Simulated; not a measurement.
Reactions of C$_{2}$H$_{10}$GeSi, SMILES `C[CH2][GeH2][SiH3]`.

Program: an electronic-structure code. Geometries: PBE0-D4/def2-TZVP. ΔE: electronic, gas phase. CCSD(T)/CBS adds triple-zeta CCSD(T) − MP2 to the extrapolated MP2 energy (def2 sets, frozen cores). This one scheme is used for every species. Functionals use def2-TZVPP. For Ga, Ge, Se outer-core shells are correlated without core-valence functions, which leaves a few kJ/mol of doubt a bond. Scalar relativity is left out up to krypton. One conformer a species, not always the lowest.

```tsv
reaction	B2PLYP (kcal/mol)	r2SCAN-D4 (kcal/mol)	PBE-D4 (kcal/mol)
`C[CH2][GeH2][SiH3]` + `N=C(N)O` → `N=C(N)O[SiH3]` + `C[CH2][GeH3]`	-16.0	-14.0	-10.4
`C[CH2][GeH2][SiH3]` + `[SiH3][SiH2][SiH2][SiH3]` → `[SiH3][SiH2][SiH2][SiH2][GeH2][SiH3]` + `CC`	-11.2	-13.9	-15.1
`C[CH2][GeH2][SiH3]` + H₂S → `[SiH3][GeH2][CH2]S` + CH₄	-0.2	-0.8	-1.0
`C[CH2][GeH2][SiH3]` + H₂S → `[SiH3]S` + `C[CH2][GeH3]`	-9.5	-8.8	-7.1
`C[CH2][GeH2][SiH3]` + `B[SeH]` → `B[Se]CC` + `[SiH3][GeH3]`	3.3	3.3	3.0
`C[CH2][GeH2][SiH3]` + `CC(=O)O` → `CCCC(=O)O` + `[SiH3][GeH3]`	5.2	5.0	5.4
`C[CH2][GeH2][SiH3]` + `[OH][Al]([Cl])[Cl]` → `[SiH3][O][Al]([Cl])[Cl]` + `C[CH2][GeH3]`	-22.9	-20.2	-15.7
`C[CH2][GeH2][SiH3]` + CH₃OH → `O[CH2][GeH2][SiH3]` + `CC`	1.2	1.4	1.4
`C[CH2][GeH2][SiH3]` + `B[SiH2]N` → `B[SiH2]N[SiH3]` + `C[CH2][GeH3]`	-9.4	-7.7	-5.1
`C[CH2][GeH2][SiH3]` + `[OH][Ga]([OH])[Cl]` → `[OH][Ga]([Cl])[O][SiH3]` + `C[CH2][GeH3]`	-20.5	-18.0	-13.7
```

Give the CCSD(T)/CBS values in the same order. (An estimate is asked.)

The calculation gave: -15.1, -12.8, -0.1, -8.7, 4.0, 5.3, -21.4, 2.2, -8.8, -19.2 kcal/mol.

Largest T1 diagnostic: 0.015, for `CC(=O)O`.

Wall times of runs on species here (3 to 20 atoms): PBE-D4/def2-TZVPP single point (24 runs), 0.2 to 4 s each on 2 to 4 threads, plus one NVIDIA H100 GPU for 3 of the runs; PBE0-D4/def2-TZVP vibrational analysis (18 runs), 1.7 s to 4.1 min each on 2 to 4 threads, plus one NVIDIA H100 GPU for one of the runs. They ran on various AMD EPYC, Arm Neoverse and Intel Xeon processors (where recorded). Some hosts and some GPUs were shared, and the program was a development build.
